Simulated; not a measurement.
Values are calculated unless marked as measured or tabulated.
Problem. Coulomb parameter of the 5d shell of the tungsten ion W+ in the model configuration [Xe] 4f14 5d2 6s1 6p2, as a second difference U = [E(n + 1) + E(n - 1) - 2 E(n)] / (1)^2 with all orbitals relaxed. "Bare": the charge of the atom changes with n. "Screened": the 6p shell takes up the change at fixed total charge, which measures U(5d,5d) + U(6p,6p) - 2 U(5d,6p). Level of theory: Dirac Kohn-Sham, PBE, spin-unpolarised, spherical densities, finite nucleus; open shells are shared between the two j in proportion to 2j + 1; Fermi nuclear charge, rms radius 5.3658 fm (a radial shooting solver on a logarithmic mesh with Libxc functionals). Estimate both.

Solution. U(bare) = 10.075 eV, U(screened by 6p) = 1.914 eV, against the Slater integral F0(5d,5d) = 13.646 eV with frozen orbitals.

Cost: 5 timed runs behind this took 0.19 to 0.2 s of wall time each (median 0.19 s), on one thread (processor not recorded).
